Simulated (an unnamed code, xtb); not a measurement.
Final energies of Cl2H2OSi2, multiplicity 1 in kcal/mol relative to the start "Cl[Si@@H]1O[Si@@H]1Cl", each level at its own relaxed geometry (xtb for GFN2-xTB, else the unnamed code in def2-TZVP; the unnamed code runs restricted). A few starts can't show that the lowest structure is among them.

Each isomer stands in the conformation that its start led to.

The structure taken as zero, at PBE0/def2-TZVP:

```xyz
7

Si    -1.1117     0.0142     0.0460
O      0.0701    -0.6966    -0.9232
Si     1.0486    -0.1559     0.3383
Cl     2.3656     1.3115    -0.1719
Cl    -2.0055     1.6555    -0.7634
H     -2.1885    -0.9065     0.4658
H      1.8215    -1.2221     1.0084
```
Charge 0, spin multiplicity 1.

Some of these ends are very flat (a mode under 20 cm⁻¹), so their symmetry is not resolved and earns no star.

```tsv
start	ends at PBE0 as	GFN2-xTB	PBE	PBE0
Cl[Si@@H]1O[Si@@H]1Cl	same bonds (Cs)	0.0	0.0	0.0
O=[Si](Cl)[SiH2]Cl	same bonds (Cs)	-19.7	15.6	…
Cl[Si]1(Cl)O[SiH2]1	same bonds (Cs)	3.6	1.4	…
```

Q: Estimate the withheld PBE0 energies.

A: 
- O=[Si](Cl)[SiH2]Cl, PBE0: 19.2
- Cl[Si]1(Cl)O[SiH2]1, PBE0: 1.3
